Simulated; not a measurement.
Starting geometry of a relaxation: [ClF2]+, start shape: bent 120.

```xyz
3

Cl     0.0000     0.0000    -0.5469
F      1.4210     0.0000     0.2735
F     -1.4210     0.0000     0.2735
```
Charge +1, spin multiplicity 1.

Describe the outcome of relaxing it with PBE/def2-TZVP, restricted.

After 6 energy evaluations the energy has fallen by 7.99 kcal/mol and the intended bonds are there, in a shape that is bent, 104°. The end point (C2v): minimum.

Final geometry:
Bonds (Å): Cl1–F2 1.569, Cl1–F3 1.569; angles (°): F2–Cl1–F3 103.8.

Bonds are judged by distance (1.2 times the sum of covalent radii, 1.32 for bridging hydrogen, 1.5 where pieces are held stiffly; atoms across a flat four-ring of two O, N, S or halogen bridges, and doubly bridged s-block atoms, are not joined).
